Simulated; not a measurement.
A made-up structure of CH5BOSi, singlet:

B1  (0.181, 1.684, -0.645)
Si2  (0.013, -0.007, 0.335)
C3  (-0.205, -1.484, -0.504)
O4  (0.094, 0.090, 1.971)
H5  (0.450, -2.294, -0.307)
H6  (0.335, 2.742, -0.119)
H7  (-0.309, -2.478, -0.082)
H8  (-0.246, -1.437, -1.587)
H9  (0.013, -0.727, 2.467)
(Å)

It is relaxed with PBE-D4/def2-SVP and then PBE0-D4/def2-TZVP. Atoms count as bonded within 1.22 times the sum of their covalent radii (H–H: 0.88 Å). The end point is not checked to be a true minimum.

(1) Does its bonding change? (A judgement: the text doesn't fix the answer.)

## Answers

(1) The calculation gives: Yes. Formed: none; broken: H5–H7.

Where it ends: The first stage lowers the energy by 4.47 eV in 14 steps. It ends as CH₅BOSi ([BH][Si]([CH3])[OH]):
B1  (0.207, 1.571, -0.133)
Si2  (-0.037, -0.138, 0.481)
C3  (-0.016, -1.643, -0.597)
O4  (0.120, -0.598, 2.055)
H5  (0.898, -2.219, -0.436)
H6  (0.058, 2.670, -0.538)
H7  (-0.872, -2.286, -0.382)
H8  (-0.059, -1.346, -1.647)
H9  (0.028, 0.079, 2.727)
(Å)

Labels in which every atom is bracketed show which atoms are joined, not bond orders.

For scale, one of the runs: PBE0-D4/def2-TZVP relaxation, 160 basis functions, launched by `dft run in.yaml --threads 2 --pin off --events-out ev --progress --plain --max-ram 4352MiB`. The run took about 2.4 min on 2 CPU threads of an Arm Neoverse V1 (shared host).
